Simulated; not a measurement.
Program: an electronic-structure code.

The input (input.yaml):

```yaml
crystal:
  periodic: [false, false, false]
  atoms:
    - { symbol: Ta, position_ang: [0.050011, -0.089084, -0.174772] }
    - { symbol: O, position_ang: [1.774486, -0.721256, 0.204552] }
    - { symbol: H, position_ang: [2.731929, -0.842456, 0.308819] }
    - { symbol: F, position_ang: [0.268245, 1.233805, 1.14281] }
    - { symbol: Cl, position_ang: [0.281187, -0.671421, -2.412368] }
    - { symbol: F, position_ang: [-1.451915, 0.931138, -0.697314] }
    - { symbol: F, position_ang: [-0.907074, -1.462221, 0.600353] }
    - { symbol: P, position_ang: [1.553141, 2.666187, -1.42211] }
    - { symbol: H, position_ang: [1.519672, 1.995395, -2.695617] }
    - { symbol: H, position_ang: [0.145401, 2.438095, -1.201048] }
    - { symbol: H, position_ang: [1.966416, 1.453618, -0.742705] }
basis:
  gaussian: { orbitals: def2-SVP }
hamiltonian:
  xc: lda
neb:
  order_check: false
  images: 7
  f_tol: 0.05
  max_iterations: 8
  optimiser: cg
  climbing: true
  final_atoms:
    - { symbol: Ta, position_ang: [-0.0944877, 0.22819456, -0.50952373] }
    - { symbol: O, position_ang: [2.01451373, -0.21858269, -0.02432122] }
    - { symbol: H, position_ang: [2.27316558, -0.85106632, 0.67843576] }
    - { symbol: F, position_ang: [-0.06535845, 1.31835959, 1.02535658] }
    - { symbol: Cl, position_ang: [0.15093699, -0.8464811, -2.54814843] }
    - { symbol: F, position_ang: [-1.83998325, 0.74061949, -0.87096962] }
    - { symbol: F, position_ang: [-0.01753839, -1.34848505, 0.5315363] }
    - { symbol: P, position_ang: [1.40186764, 2.10447234, -1.4701816] }
    - { symbol: H, position_ang: [0.81304079, 2.16424731, -2.77878435] }
    - { symbol: H, position_ang: [0.60885706, 3.16192136, -0.90107122] }
    - { symbol: H, position_ang: [2.686485, 0.47860051, -0.22172847] }
  initial_path: idpp
```

Run as:

```bash
$ dft run input.yaml --threads 4 --pin off --max-ram 5120MiB --backend cpu --events-out ev --progress --plain --runs-dir out
```

Does this input run?

The program refused the input.

```
Error: YAML parse error: error: line 24 column 14: unknown variant `cg`, expected one of quadratic_models, fire, lbfgs
  --> <input>:24:14
   |
22 |   f_tol: 0.05
23 |   max_iterations: 8
24 |   optimiser: cg
   |              ^ unknown variant `cg`, expected one of quadratic_models, fire, lbfgs
25 |   climbing: true
26 |   final_atoms:
```

Timing: the LDA/def2-SVP path search behind this (11 atoms in its input) lasted 0.03 s of wall time on 4 threads of Intel Xeon Platinum 8259CL (Skylake/Cascade Lake). The host was shared, and the program was a development build.
